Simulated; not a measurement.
Reactions of `NC(N)O`.

Calculated with an electronic-structure code (gas phase, PBE0-D4/def2-TZVP geometries, no zero-point term in ΔE). CBS: MP2 limit from def2 TZ/QZ plus the TZ coupled-cluster correction, frozen cores. This one scheme is used for every species. Each species was taken in one conformer, which may not be the lowest.

(1) Order these by ΔE at CCSD(T)/CBS, lowest first. (Estimate.)
A. `NC(N)O` + H₂ → `NCN` + H₂O
B. `NC(N)O` + `[SiH3]S` → `NC(O)S[SiH3]` + NH₃
C. `NC(N)O` + `BF` → `NC(O)BF` + NH₃

Largest T1 diagnostic: 0.013, for `BF`.

## Answers

(1) A (-14.5 kcal/mol), C (-7.5 kcal/mol), B (-0.9 kcal/mol).

Wall-clock times of runs on species here: PBE0-D4/def2-TZVP vibrational analysis (7 runs), 0.15 to 78 s each. They ran on 2 threads of various AMD EPYC and Arm Neoverse processors (where recorded). Some shared hosts; development build.
